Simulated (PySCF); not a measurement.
Someone meant to run DF-MP2/def2-SVP run with PySCF on C2H2F2, charge +1, doublet, at a GFN2-xTB geometry (a state made from the parent by changing its charge; the spin is typed, not shown lowest).

PySCF was given this input:
```python
from pyscf import gto, scf, mp

mol = gto.Mole()
mol.atom = '''
    C     1.387887   -0.188717   -0.075530
    C     0.013906   -0.001891   -0.000757
    F    -0.824928   -0.962626    0.051386
    F    -0.539468    1.148149    0.022865
    H     2.060325    0.668102   -0.117853
    H     1.808475   -1.194159   -0.092689
'''
mol.basis = 'def2-svp'
mol.charge = 1
mol.spin = 1
mol.verbose = 4
mol.build()

mf = scf.UHF(mol)
mf = mf.density_fit(auxbasis='def2-universal-jkfit')
mf.kernel()

pt = mp.MP2(mf, frozen=4)
pt.kernel()
print('E(MP2) = %.10f' % pt.e_corr)
```

The log (banner, timings and long lists left out):

```
PySCF version 2.14.0

[INPUT] verbose = 4
[INPUT] num. atoms = 6
[INPUT] num. electrons = 31
[INPUT] charge = 1
[INPUT] spin (= nelec alpha-beta = 2S) = 1
[INPUT] symmetry False subgroup None
[INPUT] Mole.unit = angstrom
[INPUT] Symbol           X                Y                Z      unit          X                Y                Z       unit  Magmom
[INPUT]  1 C      1.387887000000  -0.188717000000  -0.075530000000 AA    2.622726321844  -0.356623445050  -0.142731014188 Bohr   0.0
[INPUT]  2 C      0.013906000000  -0.001891000000  -0.000757000000 AA    0.026278531488  -0.003573472102  -0.001430522676 Bohr   0.0
[INPUT]  3 F     -0.824928000000  -0.962626000000   0.051386000000 AA   -1.558887992485  -1.819099500386   0.097105466637 Bohr   0.0
[INPUT]  4 F     -0.539468000000   1.148149000000   0.022865000000 AA   -1.019446772967   2.169687160193   0.043208587838 Bohr   0.0
[INPUT]  5 H      2.060325000000   0.668102000000  -0.117853000000 AA    3.893449977595   1.262529803274  -0.222709892958 Bohr   0.0
[INPUT]  6 H      1.808475000000  -1.194159000000  -0.092689000000 AA    3.417522453123  -2.256633459184  -0.175156824760 Bohr   0.0

nuclear repulsion = 118.477364086965
number of shells = 30
number of NR pGTOs = 110
number of NR cGTOs = 66
basis = def2-svp
ecp = {}

******** <class 'pyscf.df.df_jk.DFUHF'> ********
method = DFUHF
initial guess = minao
damping factor = 0
level_shift factor = 0
DIIS = <class 'pyscf.scf.diis.CDIIS'>
diis_start_cycle = 1
diis_space = 8
diis_damp = 0
SCF conv_tol = 1e-09
SCF conv_tol_grad = None
SCF max_cycles = 50
direct_scf = False
number electrons alpha = 16  beta = 15
Set gradient conv threshold to 3.16228e-05
******** <class 'pyscf.df.df.DF'> ********
auxbasis = def2-universal-jkfit
init E= -276.159561688316

cycle= 1 E= -275.003385663359  delta_E= 1.16  |g|= 0.629  |ddm|= 1.68
cycle= 2 E= -275.150033150222  delta_E= -0.147  |g|= 0.333  |ddm|= 0.675
cycle= 3 E= -275.18938652184  delta_E= -0.0394  |g|= 0.0626  |ddm|= 0.247
cycle= 4 E= -275.191003576996  delta_E= -0.00162  |g|= 0.015  |ddm|= 0.0527
cycle= 5 E= -275.191215787125  delta_E= -0.000212  |g|= 0.00439  |ddm|= 0.0247
cycle= 6 E= -275.191244907947  delta_E= -2.91e-05  |g|= 0.00196  |ddm|= 0.00752
cycle= 7 E= -275.191250784981  delta_E= -5.88e-06  |g|= 0.000882  |ddm|= 0.0034
cycle= 8 E= -275.191252506976  delta_E= -1.72e-06  |g|= 0.000362  |ddm|= 0.00226
cycle= 9 E= -275.191252809744  delta_E= -3.03e-07  |g|= 0.000123  |ddm|= 0.00111
cycle= 10 E= -275.191252849769  delta_E= -4e-08  |g|= 5.31e-05  |ddm|= 0.000397
cycle= 11 E= -275.19125285813  delta_E= -8.36e-09  |g|= 2.27e-05  |ddm|= 0.000178
cycle= 12 E= -275.191252859757  delta_E= -1.63e-09  |g|= 6.57e-06  |ddm|= 9.79e-05
cycle= 13 E= -275.191252859825  delta_E= -6.86e-11  |g|= 3.13e-06  |ddm|= 1.84e-05
Extra cycle  E= -275.191252859831  delta_E= -5.46e-12  |g|= 1.93e-06  |ddm|= 3.15e-06
converged SCF energy = -275.191252859831  <S^2> = 0.75529004  2S+1 = 2.0052831

******** <class 'pyscf.mp.dfump2.DFUMP2'> ********
nocc = (np.int64(12), np.int64(11)), nmo = (62, 62)
frozen orbitals 4
E(DFUMP2) = -275.783683920797  E_corr = -0.592431060966017
E(SCS-DFUMP2) = -275.764790081499  E_corr = -0.573537221668271
E_corr(same-spin) = -0.158515444028019
E_corr(oppo-spin) = -0.433915616937998
E(MP2) = -0.5924310610
```

What went wrong, and how is it mended?

pt.e_corr was printed as the total energy. The run ends without an error and prints the correlation energy, -0.59243 Eh, under the name of the total, which is -275.78368 Eh. Mend: pt.e_tot.
```diff
 pt.kernel()
-print('E(MP2) = %.10f' % pt.e_corr)
+print('E(MP2) = %.10f' % pt.e_tot)
```
